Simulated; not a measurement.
**A ladder of methods for CH2NOSn (SMILES O=C=[N][SnH2])**

CH2NOSn has 6 atoms, charge 0, and is taken as a doublet. SMILES: `O=C=[N][SnH2]`. Geometry: optimised at PBE0/def2-SVP.

| atom | x (Å) | y (Å) | z (Å) |
| --- | --- | --- | --- |
| O | 1.6970 | -2.1138 | 1.2060 |
| C | 1.0782 | -1.2369 | 0.7351 |
| N | 0.4807 | -0.3060 | 0.2632 |
| Sn | -1.1165 | 0.5600 | -0.6665 |
| H | -0.4221 | 1.3049 | -2.0634 |
| H | -1.6752 | 1.7278 | 0.4794 |

Quantity: the dissociation energy of the H5–Sn4 bond into doublet H and singlet CHNOSn (shapes relaxed at PBE0/def2-SVP, no zero-point term), in eV. The values are calculated.

```
                              level                    kind  program  value (eV)
      UHF/def2-SVP (core potential)            Hartree–Fock  unnamed        1.53
   USVWN5/def2-SVP (core potential)                     LDA  unnamed        2.00
     UPBE/def2-SVP (core potential)                     GGA  unnamed        1.65
 U-r2SCAN/def2-SVP (core potential)                meta-GGA  unnamed        1.84
   UB3LYP/def2-SVP (core potential)           global hybrid  unnamed        1.68
U-wB97M-V/def2-SVP (core potential)  range-separated hybrid  unnamed        1.83
  UB2PLYP/def2-SVP (core potential)           double hybrid  unnamed        1.70
  RPA@PBE/def2-SVP (core potential)                     RPA  unnamed        1.69
```

Spin-orbit coupling, which can split open shells on such heavy atoms by tenths of an eV, is left out. The values span 1.53 to 2.00 eV. A fragment with an even electron count was run as a singlet and may have a lower triplet. Measured bond enthalpies also hold zero-point and thermal terms, a few tenths of an eV less.

Time and hardware: 24 timed runs behind this took 0.04 to 17 s of wall time each (median 1.5 s), on one thread of Arm Neoverse V1. Launch command of the longest: `dft run molecule.yaml --threads 1 --pin off --max-ram 3480MiB --events-out events.jsonl --progress --plain --runs-dir runs`. The hosts were shared, so the times are rough. The program was a development build.
